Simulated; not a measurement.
Program: an electronic-structure code.

Input file:

```yaml
crystal:
  periodic: [false, false, false]
  atoms:
    - { symbol: B, position_ang: [-0.031844, -0.158287, -0.176138] }
    - { symbol: H, position_ang: [-0.153636, -1.206629, 0.362686] }
    - { symbol: "N", position_ang: [1.259768, 0.56837, -0.078019] }
    - { symbol: H, position_ang: [2.059723, -0.021427, 0.059529] }
    - { symbol: H, position_ang: [1.424603, 1.178066, -0.859853] }
    - { symbol: O, position_ang: [-0.922153, 0.363171, -1.034499] }
    - { symbol: H, position_ang: [-1.775047, -0.045383, -1.006478] }
    - { symbol: O, position_ang: [-0.581434, 1.081072, 1.922762] }
    - { symbol: Al, position_ang: [1.020434, 1.728392, 1.649197] }
    - { symbol: H, position_ang: [2.158006, 1.176718, 2.632784] }
    - { symbol: H, position_ang: [1.126187, 3.218366, 1.098253] }
    - { symbol: H, position_ang: [-0.790107, 0.63717, 2.730676] }
magnetization:
  spin_polarized: true
  initial_magnetization: 1
basis:
  gaussian: { orbitals: "6-31G*" }
hamiltonian:
  xc: hf
neb:
  order_check: false
  images: 7
  f_tol: 0.5
  max_iterations: 8
  final_atoms:
    - { symbol: B, position_ang: [0.30795188, 0.85457668, -0.14480349] }
    - { symbol: H, position_ang: [0.32739515, -2.29647783, 2.55131696] }
    - { symbol: "N", position_ang: [0.8639195, -0.23991687, -0.84965193] }
    - { symbol: H, position_ang: [0.49364456, -0.63322445, -1.68383461] }
    - { symbol: H, position_ang: [1.68557214, -0.69277013, -0.52058198] }
    - { symbol: O, position_ang: [-0.82758277, 1.50612871, -0.57772344] }
    - { symbol: H, position_ang: [-1.19665684, 1.1826197, -1.38480081] }
    - { symbol: O, position_ang: [0.8698436, 1.30018942, 1.00071425] }
    - { symbol: Al, position_ang: [0.65925773, 2.68411503, 1.96863974] }
    - { symbol: H, position_ang: [0.23021756, 2.47805897, 3.47550074] }
    - { symbol: H, position_ang: [0.99465936, 4.11050483, 1.37709457] }
    - { symbol: H, position_ang: [0.38627812, -1.73420506, 2.08903] }
  initial_path:
    images:
      - { positions_ang: [[-0.031844, -0.158287, -0.176138], [-0.153636, -1.206629, 0.362686], [1.259768, 0.56837, -0.078019], [2.059723, -0.021427, 0.059529], [1.424603, 1.178066, -0.859853], [-0.922153, 0.363171, -1.034499], [-1.775047, -0.045383, -1.006478], [-0.581434, 1.081072, 1.922762], [1.020434, 1.728392, 1.649197], [2.158006, 1.176718, 2.632784], [1.126187, 3.218366, 1.098253], [-0.790107, 0.63717, 2.730676]] }
      - { positions_ang: [[-0.02472217, -0.10558901, -0.14569391], [-0.11023051, -0.92570632, 0.64188776], [1.27657528, 0.45962546, -0.26990671], [1.99409668, -0.20465535, -0.25133415], [1.51010395, 1.15265965, -0.90696499], [-1.00035516, 0.29811158, -0.96062183], [-1.76491061, -0.22494154, -0.90450135], [-0.41903837, 1.21591743, 1.59816257], [0.94555885, 1.79806326, 1.79554745], [1.92849576, 1.09857627, 2.76481485], [1.038107, 3.28597545, 1.50357718], [-0.57918071, 0.67156211, 2.43593313]] }
      - { positions_ang: [[-0.01760034, -0.05289102, -0.11524982], [-0.06682502, -0.64478364, 0.92108953], [1.29338256, 0.35088091, -0.46179442], [1.92847037, -0.3878837, -0.5621973], [1.59560491, 1.12725331, -0.95407697], [-1.07855732, 0.23305217, -0.88674466], [-1.75477422, -0.40450008, -0.80252471], [-0.25664274, 1.35076286, 1.27356313], [0.8706837, 1.86773452, 1.94189789], [1.69898552, 1.02043455, 2.8968457], [0.95002699, 3.35358489, 1.90890135], [-0.36825441, 0.70595423, 2.14119027]] }
      - { positions_ang: [[-0.01047851, -0.00019303, -0.08480573], [-0.02341953, -0.36386096, 1.20029129], [1.31018984, 0.24213637, -0.65368212], [1.86284405, -0.57111205, -0.87306045], [1.68110586, 1.10184696, -1.00118896], [-1.15675948, 0.16799275, -0.81286748], [-1.74463783, -0.58405861, -0.70054806], [-0.09424711, 1.48560829, 0.9489637], [0.79580855, 1.93740579, 2.08824834], [1.46947528, 0.94229282, 3.02887656], [0.86194699, 3.42119434, 2.31422553], [-0.15732812, 0.74034634, 1.8464474]] }
      - { positions_ang: [[-0.00335668, 0.05250496, -0.05436165], [0.01998597, -0.08293828, 1.47949306], [1.32699711, 0.13339183, -0.84556983], [1.79721774, -0.7543404, -1.1839236], [1.76660682, 1.07644061, -1.04830095], [-1.23496164, 0.10293333, -0.73899031], [-1.73450144, -0.76361715, -0.59857142], [0.06814852, 1.62045373, 0.62436427], [0.7209334, 2.00707705, 2.23459878], [1.23996504, 0.86415109, 3.16090741], [0.77386699, 3.48880379, 2.7195497], [0.05359818, 0.77473845, 1.55170453]] }
      - { positions_ang: [[0.07447046, 0.25302289, -0.07697211], [0.09683826, -0.63632317, 1.74744903], [1.21122771, 0.04006465, -0.84659036], [1.47132444, -0.72406141, -1.30890135], [1.74634815, 0.63413792, -0.9163712], [-1.13311692, 0.45373218, -0.69867359], [-1.60004029, -0.27705794, -0.79512877], [0.26857229, 1.54038765, 0.71845176], [0.70551448, 2.17633654, 2.16810902], [0.98752817, 1.26762806, 3.23955574], [0.82906508, 3.64422905, 2.38393592], [0.13676817, 0.14750257, 1.6860359]] }
      - { positions_ang: [[0.1522976, 0.45354082, -0.09958257], [0.17369056, -1.18970805, 2.01540501], [1.09545831, -0.05326252, -0.84761088], [1.14543115, -0.69378242, -1.4338791], [1.72608948, 0.19183524, -0.78444146], [-1.03127221, 0.80453102, -0.65835687], [-1.46557914, 0.20950127, -0.99168612], [0.46899606, 1.46032157, 0.81253926], [0.69009557, 2.34559604, 2.10161926], [0.7350913, 1.67110503, 3.31820408], [0.88426318, 3.79965431, 2.04832213], [0.21993815, -0.4797333, 1.82036726]] }
      - { positions_ang: [[0.23012474, 0.65405875, -0.12219303], [0.25054286, -1.74309294, 2.28336099], [0.9796889, -0.1465897, -0.84863141], [0.81953786, -0.66350344, -1.55885686], [1.70583081, -0.25046745, -0.65251172], [-0.92942749, 1.15532987, -0.61804016], [-1.33111799, 0.69606049, -1.18824347], [0.66941983, 1.3802555, 0.90662675], [0.67467665, 2.51485553, 2.0351295], [0.48265443, 2.074582, 3.39685241], [0.93946127, 3.95507957, 1.71270835], [0.30310814, -1.10696918, 1.95469863]] }
      - { positions_ang: [[0.30795188, 0.85457668, -0.14480349], [0.32739515, -2.29647783, 2.55131696], [0.8639195, -0.23991687, -0.84965193], [0.49364456, -0.63322445, -1.68383461], [1.68557214, -0.69277013, -0.52058198], [-0.82758277, 1.50612871, -0.57772344], [-1.19665684, 1.1826197, -1.38480081], [0.8698436, 1.30018942, 1.00071425], [0.65925773, 2.68411503, 1.96863974], [0.23021756, 2.47805897, 3.47550074], [0.99465936, 4.11050483, 1.37709457], [0.38627812, -1.73420506, 2.08903]] }
```

Run as:

```bash
$ dft run input.yaml --threads 1 --pin off --max-ram 2048MiB --backend cpu --events-out ev --progress --plain --runs-dir out
```

Q: What does the program answer?

A: The program refused the input.

```
Error: a molecule whose nuclei and cores have a total charge of 48 cannot have a net charge of 0 together with 1 unpaired electrons
```

The run behind this (12 atoms in its input) lasted 0.03 s of wall time on one thread of Arm Neoverse V1. The host was shared, and the program was a development build.
